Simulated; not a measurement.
## What each rung costs, and what it gives

Saddle point of CH₄FInS, singlet (CH₄FInS ([CH3][In]([F])[SH]) → CH₃InS ([CH3][In][S]) + HF; bonds formed: F2–H4; bonds broken: In1–F2, S3–H4), PBE0-D4/def2-TZVP structure:

In1  (-0.309, -0.613, -0.151)
F2  (1.479, -1.260, 0.995)
S3  (-0.435, -2.877, -0.076)
H4  (0.889, -2.248, 0.699)
C5  (-0.400, 1.482, -0.347)
H6  (-0.571, 1.917, 0.638)
H7  (-1.207, 1.766, -1.021)
H8  (0.554, 1.833, -0.738)
(Å)

Barriers are electronic and count from the start structure reached by relaxing down the imaginary mode.

Basis: as named in each row; cores frozen in the correlated methods. Filled d shells of the heavier atoms are correlated. Core potentials replace the inner electrons of the atoms past krypton. The def2 sets are not built for correlating such inner shells, so the correlated values are less sure here. B3LYP uses VWN-RPA correlation. Extrapolation: Hartree–Fock as exp(−7.88 √X), correlation as X^−2.97.

Times are rough, for one single point on 4 threads of a shared host (Arm Neoverse V2).

The estimate by CCSD(T) at an estimated basis limit (MP2 extrapolated from triple and quadruple zeta, plus CCSD(T) − MP2 in triple zeta) is 98.1 kJ/mol.

```json
{"method": "SPW92", "basis": "def2-SVP", "time (s)": "under 1", "barrier (kJ/mol)": "39.6", "method less estimate": "-58.5"}
{"method": "PBE-D4", "basis": "def2-SVP", "time (s)": "under 1", "barrier (kJ/mol)": "62.9", "method less estimate": "-35.2"}
{"method": "PBE0-D4", "basis": "def2-SVP", "time (s)": "under 1", "barrier (kJ/mol)": "78.7", "method less estimate": "-19.4"}
{"method": "SPW92", "basis": "def2-TZVPP", "time (s)": "under 1", "barrier (kJ/mol)": "48.7", "method less estimate": "-49.4"}
{"method": "PBE-D4", "basis": "def2-TZVPP", "time (s)": "1", "barrier (kJ/mol)": "70.9", "method less estimate": "-27.2"}
{"method": "BLYP-D4", "basis": "def2-TZVPP", "time (s)": "2", "barrier (kJ/mol)": "82.8", "method less estimate": "-15.3"}
{"method": "BHLYP-D4", "basis": "def2-TZVPP", "time (s)": "2", "barrier (kJ/mol)": "113.2", "method less estimate": "15.1"}
{"method": "B3LYP-D4", "basis": "def2-TZVPP", "time (s)": "2", "barrier (kJ/mol)": "93.9", "method less estimate": "-4.2"}
{"method": "PBE0-D4", "basis": "def2-TZVPP", "time (s)": "2", "barrier (kJ/mol)": "86.5", "method less estimate": "-11.6"}
{"method": "CAM-B3LYP-D4", "basis": "def2-TZVPP", "time (s)": "2", "barrier (kJ/mol)": "101.1", "method less estimate": "3.0"}
{"method": "CCSD(T)", "basis": "def2-SVP", "time (s)": "3", "barrier (kJ/mol)": "107.0", "method less estimate": "8.9"}
{"method": "r2SCAN-D4", "basis": "def2-TZVPP", "time (s)": "3", "barrier (kJ/mol)": "82.2", "method less estimate": "-15.9"}
{"method": "r2SCAN0-D4", "basis": "def2-TZVPP", "time (s)": "4", "barrier (kJ/mol)": "92.3", "method less estimate": "-5.8"}
{"method": "wB97M-V", "basis": "def2-SVP", "time (s)": "4", "barrier (kJ/mol)": "89.9", "method less estimate": "-8.2"}
{"method": "B2PLYP", "basis": "def2-TZVPP", "time (s)": "4", "barrier (kJ/mol)": "95.0", "method less estimate": "-3.1"}
{"method": "PBE-QIDH", "basis": "def2-TZVPP", "time (s)": "4", "barrier (kJ/mol)": "95.1", "method less estimate": "-3.0"}
{"method": "RPA on PBE", "basis": "def2-TZVPP", "time (s)": "4", "barrier (kJ/mol)": "97.4", "method less estimate": "-0.7"}
{"method": "wB97X-V", "basis": "def2-TZVPP", "time (s)": "6", "barrier (kJ/mol)": "105.6", "method less estimate": "7.5"}
{"method": "B97M-V", "basis": "def2-TZVPP", "time (s)": "6", "barrier (kJ/mol)": "96.0", "method less estimate": "-2.1"}
{"method": "wB97M-V", "basis": "def2-TZVPP", "time (s)": "6", "barrier (kJ/mol)": "99.2", "method less estimate": "1.1"}
{"method": "MP2", "basis": "def2-QZVPP", "time (s)": "10", "barrier (kJ/mol)": "89.2", "method less estimate": "-8.9"}
{"method": "CCSD(T)", "basis": "def2-TZVPP", "time (s)": "82", "barrier (kJ/mol)": "98.9", "method less estimate": "0.8"}
```

All methods are single points on the PBE0-D4 structures.

No T1 diagnostic of these runs exceeds 0.016.

Labels in which every atom is bracketed show which atoms are joined, not bond orders.
